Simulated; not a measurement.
Eu3+, configuration [Xe] 4f6. All-electron calculation, Dirac Kohn-Sham, PBE, spin-unpolarised, spherical densities, finite nucleus; open shells fill j = l - 1/2 first; Fermi nuclear charge, rms radius 5.1115 fm. Program: a radial shooting solver on a logarithmic mesh with Libxc functionals.

Normalised radial functions P(r) = r R(r) (large component), r in bohr:

| r | 5p1/2 | 4f7/2 | 5d3/2 |
|---|---|---|---|
| 0.001636 | 0.0051 | 0.0000 | 0.0000 |
| 0.002182 | 0.0073 | 0.0000 | 0.0000 |
| 0.002934 | 0.0107 | 0.0000 | 0.0001 |
| 0.003913 | 0.0158 | 0.0000 | 0.0001 |
| 0.005219 | 0.0234 | 0.0000 | 0.0003 |
| 0.00696 | 0.0350 | 0.0000 | 0.0006 |
| 0.009284 | 0.0519 | 0.0000 | 0.0012 |
| 0.01238 | 0.0762 | 0.0001 | 0.0026 |
| 0.01651 | 0.1091 | 0.0002 | 0.0053 |
| 0.02203 | 0.1498 | 0.0005 | 0.0108 |
| 0.02961 | 0.1939 | 0.0014 | 0.0216 |
| 0.0395 | 0.2244 | 0.0038 | 0.0408 |
| 0.05268 | 0.2173 | 0.0099 | 0.0725 |
| 0.07026 | 0.1427 | 0.0246 | 0.1189 |
| 0.09371 | -0.0128 | 0.0576 | 0.1738 |
| 0.125 | -0.2084 | 0.1246 | 0.2158 |
| 0.1667 | -0.3271 | 0.2459 | 0.2050 |
| 0.2223 | -0.2276 | 0.4346 | 0.1012 |
| 0.2989 | 0.1167 | 0.6834 | -0.0974 |
| 0.3987 | 0.4459 | 0.9187 | -0.2876 |
| 0.5318 | 0.4193 | 1.0563 | -0.3281 |
| 0.7093 | -0.0516 | 1.0316 | -0.1360 |
| 0.946 | -0.6446 | 0.8644 | 0.2191 |
| 1.262 | -0.9459 | 0.6294 | 0.5661 |
| 1.683 | -0.8213 | 0.3950 | 0.7440 |
| 2.245 | -0.4699 | 0.2065 | 0.6897 |
| 3.018 | -0.1687 | 0.0832 | 0.4657 |
| 4.025 | -0.0363 | 0.0244 | 0.2198 |
| 5.368 | -0.0039 | 0.0044 | 0.0643 |
| 7.16 | -0.0002 | 0.0004 | 0.0103 |

5p1/2: eigenvalue -53.809 eV, 3 radial nodes at r = 0.0919, 0.274, 0.692 bohr, <r> = 1.50 bohr, 90 % of the charge inside 2.18 bohr. 4f7/2 (empty): eigenvalue -32.565 eV, 0 radial nodes, <r> = 0.885 bohr, 90 % of the charge inside 1.51 bohr. 5d3/2 (empty): eigenvalue -24.788 eV, 2 radial nodes at r = 0.262, 0.799 bohr, <r> = 2.17 bohr, 90 % of the charge inside 3.25 bohr.

Cost: the calculation behind this took 0.14 s of wall time on one thread (processor not recorded).
